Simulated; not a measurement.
C2H5AlO (`C=C[O][AlH2]`): the same geometry under several functionals.

```yaml
crystal:
  periodic: [false, false, false]
  atoms:
    - {symbol: C, position_ang: [0.933656, 1.691128, -0.174097]}
    - {symbol: C, position_ang: [0.215754, 0.670598, 0.274798]}
    - {symbol: O, position_ang: [-0.010911, -0.445687, -0.439942]}
    - {symbol: Al, position_ang: [-0.858053, -1.891196, -0.152426]}
    - {symbol: H, position_ang: [1.078558, 2.561262, 0.451078]}
    - {symbol: H, position_ang: [1.381872, 1.673745, -1.159865]}
    - {symbol: H, position_ang: [-0.232873, 0.694790, 1.269168]}
    - {symbol: H, position_ang: [-0.838559, -2.935577, -1.329174]}
    - {symbol: H, position_ang: [-1.580845, -2.065263, 1.243260]}
basis:
  gaussian: {orbitals: def2-TZVPP}
hamiltonian: {xc: pbe, dispersion: d4}
output: {forces: true, orbitals: {seedname: orbitals}}
```

```sh
$ dft run in.yaml --threads 2 --pin off --events-out ev --progress --plain --max-ram 4352MiB
```

It prints (some lines left out):

```
Functional definition: PBE
1075 factors; their error is unknown
mean field evaluation 1: about -10781.4631 eV, gradient 7.2e1 eV
mean field evaluation 2: about -10724.2171 eV, gradient 1.6e2 eV
mean field evaluation 4: about -10791.1973 eV, gradient 2.4e1 eV
mean field evaluation 8: about -10792.5623 eV, gradient 9.6e-2 eV
mean field evaluation 16: about -10792.5473 eV, gradient 4.0e-5 eV
mean field -10792.54731247 eV, -396.6187982821 hartree, gradient 4.0e-5 eV, S^2 0.000000; 0 other end points of the search recorded, 0 dependent functions left out
reference -10792.54736071 eV, -396.6188000549 hartree; 19, 19 occupied and 186, 186 virtual orbitals, 1075 factors
Total energy: -10792.69191529 eV, -396.6241123375 hartree
Atom 0 at     0.933656     1.691128    -0.174097 Å, force     0.232349     0.330852    -0.145631 eV/Å
Atom 1 at     0.215754     0.670598     0.274798 Å, force    -0.155398    -0.037048     0.295255 eV/Å
Atom 2 at    -0.010911    -0.445687    -0.439942 Å, force     0.117059    -0.114478    -0.378741 eV/Å
Atom 3 at    -0.858053    -1.891196    -0.152426 Å, force    -0.181605    -0.306991     0.064476 eV/Å
Atom 4 at     1.078558     2.561262     0.451078 Å, force     0.038858     0.188328     0.119881 eV/Å
Atom 5 at     1.381872     1.673745    -1.159865 Å, force     0.099671     0.011020    -0.204065 eV/Å
Atom 6 at    -0.232873     0.694790     1.269168 Å, force    -0.106980     0.003113     0.234426 eV/Å
Atom 7 at    -0.838559    -2.935577    -1.329174 Å, force     0.011309    -0.065316    -0.095728 eV/Å
Atom 8 at    -1.580845    -2.065263     1.243260 Å, force    -0.055263    -0.009480     0.110126 eV/Å
Dipole moment:    -0.106786    -0.103652     0.120625 e Å
```

Run time 2.8 s (2 threads of an Arm Neoverse V1 on a shared host); peak host memory 0.21 GiB.

The same input with `hamiltonian: {xc: {name: PBE-QIDH}}` and no forces (abridged; 6.5 s):

```
Functional definition: PBE-QIDH
mean field evaluation 16: about -10783.8857 eV, gradient 5.5e-5 eV
mean field -10783.88570546 eV, -396.3004900956 hartree, gradient 2.9e-6 eV, S^2 0.000000
8 core orbitals not correlated: weight in the atoms' cores, before any rotation towards them, 1.000 or more for the frozen orbitals, at most 0.000 for the correlated occupied ones
second order -19.56215396 eV of doubles, -0.00000000 eV of singles
Total energy: -10790.40643769 eV, -396.5401225850 hartree
```

Changing it to `hamiltonian: {xc: lda}` and no forces (abridged; 1.4 s):

```
Functional definition: SPW92
mean field evaluation 16: about -10737.7554 eV, gradient 5.1e-4 eV
mean field -10737.75540688 eV, -394.6052328908 hartree, gradient 8.0e-5 eV, S^2 0.000000
Total energy: -10737.75545168 eV, -394.6052345373 hartree
```

With the line `hamiltonian: {xc: {name: r2SCAN0}, dispersion: d4}` and no forces (abridged; 6 s):

```
Functional definition: r2SCAN0
mean field -10797.70692115 eV, -396.8084104036 hartree, gradient 4.7e-5 eV, S^2 0.000000
Total energy: -10797.74859392 eV, -396.8099418496 hartree
```

With the line `hamiltonian: {xc: {name: wB97M-V}}` (abridged; 13 s):

```
Functional definition: wB97M-V
mean field evaluation 16: about -10799.3011 eV, gradient 5.3e-5 eV
mean field -10799.30110958 eV, -396.8669957478 hartree, gradient 5.3e-5 eV, S^2 0.000000
Total energy: -10799.30116534 eV, -396.8669977971 hartree
Atom 0 force    -0.004771    -0.002353     0.007127 eV/Å
Atom 1 force     0.083077     0.393838     0.245853 eV/Å
Atom 2 force    -0.034858    -0.254284    -0.198207 eV/Å
Atom 3 force    -0.091555    -0.178336     0.007275 eV/Å
Atom 4 force    -0.015800    -0.070534    -0.041252 eV/Å
Atom 5 force    -0.042487    -0.017260     0.072092 eV/Å
Atom 6 force     0.036201    -0.005410    -0.084055 eV/Å
Atom 7 force    -0.007142     0.112641     0.137959 eV/Å
Atom 8 force     0.077336     0.021698    -0.146793 eV/Å
Dipole moment:    -0.121170    -0.118606     0.135788 e Å
```

Changing it to `hamiltonian: {xc: hse06, dispersion: d4}` and no forces (abridged; 3.5 s):

```
Functional definition: HSE06
mean field evaluation 16: about -10793.0397 eV, gradient 3.0e-5 eV
mean field -10793.03967200 eV, -396.6368921608 hartree, gradient 3.0e-5 eV, S^2 0.000000
Total energy: -10793.15265275 eV, -396.6410441268 hartree
```

HSE06 is the plane-wave form, built on full-range PBE exchange.
